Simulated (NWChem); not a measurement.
|  | SMILES | formula | geometry optimised at |
|---|---|---|---|
| A | [SiH3][Sn][Br] | SnSiH3Br, singlet | PBE-D3(BJ)/def2-SVP |
| B | C[C@H](F)C=O | C3H5FO | PBE0/def2-SVP |
| C | C[O][Sn][F] | CH3FOSn, singlet | PBE0/def2-SVP |
| D | [CH3][Ge][I] | CH3GeI, singlet | PBE-D3(BJ)/def2-SVP |

Problem. Rank by static isotropic polarisability, lowest first, as NWChem gives it at PBE/def2-SVPD; def2 core potentials past Kr. Flexible species stand in one conformer each, which need not be the lowest.

Solution. B (43.5 bohr³), C (60.0 bohr³), D (89.9 bohr³), A (107.8 bohr³)
